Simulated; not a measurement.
`C[Se]B(F)F` + H–F → `FB(F)F` + `C[SeH]` at 500 K and 1 bar (ligand exchange at a B–Se bond).

Program: an electronic-structure code. Geometries: PBE0-D4/def2-TZVP. ΔE: electronic, gas phase. CCSD(T)/CBS is the MP2 limit (def2-TZVPP, def2-QZVPP) plus CCSD(T) − MP2 in def2-TZVPP, frozen cores. This one scheme is used for every species. For Se outer-core shells are correlated without core-valence functions, which leaves a few kJ/mol of doubt a bond. Scalar relativity is left out up to krypton. Each species was taken in one conformer, which may not be the lowest.

```json
{"species": "`C[Se]B(F)F`", "CCSD(T)/CBS energy (Eh)": "-2665.08866", "H − E (kJ/mol)": "165.8", "S (J/(mol·K))": "399.1"}
{"species": "H–F", "CCSD(T)/CBS energy (Eh)": "-100.39570", "H − E (kJ/mol)": "39.4", "S (J/(mol·K))": "188.7"}
{"species": "`FB(F)F`", "CCSD(T)/CBS energy (Eh)": "-324.35731", "H − E (kJ/mol)": "56.2", "S (J/(mol·K))": "283.8"}
{"species": "`C[SeH]`", "CCSD(T)/CBS energy (Eh)": "-2441.15625", "H − E (kJ/mol)": "142.1", "S (J/(mol·K))": "299.3"}
```

H − E and S are ideal-gas, rigid-rotor, harmonic terms from PBE0-D4/def2-TZVP, for one conformer and one mirror image of each species. 1 Eh = 2625.50 kJ/mol, R = 8.31446 J/(mol·K).

Task: By hand: ΔE, ΔH, ΔS and ΔG.

Result: ΔE = (-324.35731) + (-2441.15625) − (-2665.08866) − (-100.39570) = -0.02920 Eh = -76.7 kJ/mol. Δ(H − E) = 56.2 + 142.1 − 165.8 − 39.4 = -6.9, so ΔH = -83.6 kJ/mol. ΔS = 283.8 + 299.3 − 399.1 − 188.7 = -4.7 J/(mol·K). ΔG = -83.6 − 500 × (-4.7)/1000 = -81.2 kJ/mol.

Task: By hand: the equilibrium constant, and the temperature at which ΔG would vanish if ΔH and ΔS stayed fixed.

Result: log₁₀ K = −ΔG/(RT ln 10) = 8.5. ΔG = 0 at ΔH/ΔS = 17787 K, far beyond where these terms or the molecules hold.

The number of gas molecules stays the same, so ΔS is small and ΔH decides. A doubt of 5 kJ/mol in ΔE shifts log₁₀ K by 0.5 here. Other conformers and mirror images would add mixing entropy, several J/(mol·K) or more a flexible species. These are equilibria of isolated gas molecules and say nothing of rates. Largest T1 diagnostic: 0.012 (customary marks: 0.02 for closed shells, 0.045 for open ones).

Wall-clock times of runs on species here (2 to 8 atoms): PBE0-D4/def2-TZVPP single point (4 runs), 0.15 to 2.3 s each; PBE0-D4/def2-TZVP relaxation (4 runs), 0.76 to 24 s each; CCSD(T)/def2-QZVPP single point (2 runs), 0.75 to 14 s each; CCSD(T)/def2-TZVPP single point (4 runs), 0.25 s to 2.2 min each; MP2/def2-QZVPP single point (2 runs), 9.5 to 17 s each; PBE0-D4/def2-TZVP vibrational analysis (4 runs), 1.2 s to 1.8 min each. They ran on 2 to 4 threads of Arm Neoverse V1 or Intel Xeon 6975P-C (where recorded). Some hosts were shared, so the times are rough. The program was a development build.
